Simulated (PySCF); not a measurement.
Species: C13H8O with the pieces (SMILES) O=C1c2ccccc2-c2ccccc21, charge 0, multiplicity 1, gas phase. Level: CAM-B3LYP-D3(BJ)/def2-SVP // PBE0-D3(BJ)/def2-SVP (PySCF).  1 Ha = 27.2114 eV.

```
state (all at the geometry of the parent)  total energy (Ha)
-----------------------------------------  -----------------
parent, N electrons                               -574.73302
N − 1 electrons                                   -574.42666
N + 1 electrons                                   -574.75725
```

The lowest singlet excitation (Tamm–Dancoff, same level and geometry) is 3.46 eV; the HOMO lies at -7.79 eV against the vacuum level. Excitations are Tamm–Dancoff values on a coarser integration grid. The basis has no diffuse functions, so Rydberg states are missing or too high.

Problem. Work out the vertical ionisation energy, the vertical electron affinity and the fundamental gap. How much is the lowest singlet exciton bound, and how far is −ε(HOMO) from the ionisation energy?

Solution. IE = E(N − 1) − E(N) = 0.30636 Ha = 8.34 eV. EA = E(N) − E(N + 1) = 0.02423 Ha = 0.66 eV. Both are measured against an electron at rest far away. Fundamental gap IE − EA = 7.68 eV. The basis has no diffuse functions, which puts the anion too high, so the affinity is too small and the gap too large. Exciton binding = fundamental gap − S1 = 7.68 − 3.46 = 4.22 eV for the lone molecule; screening in a film lowers it. IE − (−ε(HOMO)) = 8.34 − 7.79 = 0.55 eV, which is zero for the exact functional.
